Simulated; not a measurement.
Species: Bk2+. Configuration: [Rn] 5f9. Method: scalar-relativistic Kohn-Sham, SCAN, spin-polarised, spherical densities, finite nucleus; open shells are filled with parallel spins first (spin-orbit coupling, left out, can overturn this in heavy ions); meta-GGA in the generalised Kohn-Sham scheme; Fermi nuclear charge, rms radius 5.82 fm (estimated from 0.836 A^(1/3) + 0.57 fm); computed with a radial shooting solver on a logarithmic mesh with Libxc functionals.

Unscreened Slater integrals over Kohn-Sham orbitals (eV). They are taken over the spin-up orbitals.

F0(5f,5f): 20.637
F2(5f,5f): 10.100
F4(5f,5f): 6.5451
F6(5f,5f): 4.7879
F0(5f,6p): 16.475
F2(5f,6p): 7.2772
G2(5f,6p): 4.9159
G4(5f,6p): 3.5875
F0(5f,6s): 19.131
G3(5f,6s): 6.0437
F0(6p,6p): 14.648
F2(6p,6p): 8.0276
F0(6p,6s): 16.096
G1(6p,6s): 9.9082
F0(6s,6s): 18.315

Derived for the open shells (J is the average intra-shell exchange parameter used in DFT+U). 5f: F4/F2 = 0.648, F6/F2 = 0.474, J = (286 F2 + 195 F4 + 250 F6)/6435 = 0.8332 eV.

Cost: the calculation behind this took 0.34 s of wall time on one thread (processor not recorded).
